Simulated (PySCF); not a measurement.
The aim was a calculation of Cl2FGa (SMILES [F][Ga]([Cl])[Cl]), singlet, geometry from GFN2-xTB (such geometries of metal compounds can be far from the true shape) with CASSCF(2,3)/6-31G in PySCF.

Input for PySCF:
```python
from pyscf import gto, scf, mcscf
import numpy

mol = gto.M(
    atom='''
Ga    0.171222   -0.038723   -0.018874
F     1.885905   -0.426509   -0.207890
Cl   -0.644484   -0.642610    1.793023
Cl   -0.666165    0.939021   -1.648546
''',
    basis='6-31g',
    charge=0,
    spin=0,
    verbose=3,
)

mf = scf.RHF(mol)
mf.kernel()
mc = mcscf.CASSCF(mf, 3, 2)
mc.fix_spin_(ss=0.0)
mc.max_cycle_macro = 1
mc.kernel()
occ = numpy.linalg.eigvalsh(mc.fcisolver.make_rdm1(mc.ci, mc.ncas, mc.nelecas))[::-1]
ss = mc.fcisolver.spin_square(mc.ci, mc.ncas, mc.nelecas)[0]
print('natural occupations', occ.round(4), ' <S^2>', round(ss, 4))
```

Output, abridged:

```
converged SCF energy = -2941.4165457233
CASSCF energy = -2941.41796407126
CASCI E = -2941.41796407126  E(CI) = -1.35817555869380  S^2 = 0.0000000
natural occupations [1.9965 0.0035 0.    ]  <S^2> 0.0
```

### Question
Why isn't this the intended calculation, and what should change?

### Answer
max_cycle_macro is too small. The CASSCF stops unconverged after one macro iteration, at -2941.41796 Eh; the lines shown give no warning of it (check `mc.converged`). Mend: leave the default.
```diff
 mc.fix_spin_(ss=0.0)
-mc.max_cycle_macro = 1
 mc.kernel()
```
The mended run converges to -2941.42558 Eh.
